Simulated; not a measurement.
`C=C(Br)CO` + H₂ → `C=CBr` + CH₃OH at 700 K and 1 bar (hydrogenolysis of a C–C bond).

Computed with an electronic-structure code on PBE0-D4/def2-TZVP structures; ΔE is electronic, products minus reactants. CCSD(T)/CBS adds triple-zeta CCSD(T) − MP2 to the extrapolated MP2 energy (def2 sets, frozen cores). This one scheme is used for every species. For Br outer-core shells are correlated without core-valence functions, which leaves a few kJ/mol of doubt a bond. Scalar relativity is left out up to krypton. One conformer a species, not always the lowest.

```json
{"species": "`C=C(Br)CO`", "CCSD(T)/CBS energy (Eh)": "-2765.62776", "H − E (kJ/mol)": "267.7", "S (J/(mol·K))": "434.0"}
{"species": "H₂", "CCSD(T)/CBS energy (Eh)": "-1.17544", "H − E (kJ/mol)": "46.8", "S (J/(mol·K))": "155.3"}
{"species": "`C=CBr`", "CCSD(T)/CBS energy (Eh)": "-2651.19815", "H − E (kJ/mol)": "152.3", "S (J/(mol·K))": "335.4"}
{"species": "CH₃OH", "CCSD(T)/CBS energy (Eh)": "-115.61712", "H − E (kJ/mol)": "170.8", "S (J/(mol·K))": "288.5"}
```

H − E and S are ideal-gas, rigid-rotor, harmonic terms from PBE0-D4/def2-TZVP, for one conformer and one mirror image of each species. For small species the MP2-based limit differs from directly extrapolated CCSD(T) by up to some mEh (0.8 for H₂); such offsets cancel only in part. 1 Eh = 2625.50 kJ/mol, R = 8.31446 J/(mol·K).

Task: By hand: ΔE, ΔH, ΔS and ΔG.

Result: ΔE = (-2651.19815) + (-115.61712) − (-2765.62776) − (-1.17544) = -0.01207 Eh = -31.7 kJ/mol. Δ(H − E) = 152.3 + 170.8 − 267.7 − 46.8 = 8.6, so ΔH = -23.1 kJ/mol. ΔS = 335.4 + 288.5 − 434.0 − 155.3 = 34.6 J/(mol·K). ΔG = -23.1 − 700 × (34.6)/1000 = -47.3 kJ/mol.

Task: By hand: the equilibrium constant, and the temperature at which ΔG would vanish if ΔH and ΔS stayed fixed.

Result: log₁₀ K = −ΔG/(RT ln 10) = 3.5. ΔH and −TΔS have one sign here, so there is no such temperature.

TΔS isn't small against ΔH here. A doubt of 5 kJ/mol in ΔE shifts log₁₀ K by 0.4 here. Other conformers and mirror images would add mixing entropy, several J/(mol·K) or more a flexible species. These are equilibria of isolated gas molecules and say nothing of rates. Largest T1 diagnostic: 0.009 (customary marks: 0.02 for closed shells, 0.045 for open ones).

Wall-clock times of runs on species here (2 to 10 atoms): PBE0-D4/def2-TZVP relaxation (4 runs), 0.15 to 36 s each; PBE0-D4/def2-TZVP vibrational analysis (4 runs), 0.15 s to 2.7 min each. They ran on 2 to 4 threads of Arm Neoverse V2 (where recorded). Some hosts were shared with other jobs. The program was a development build.
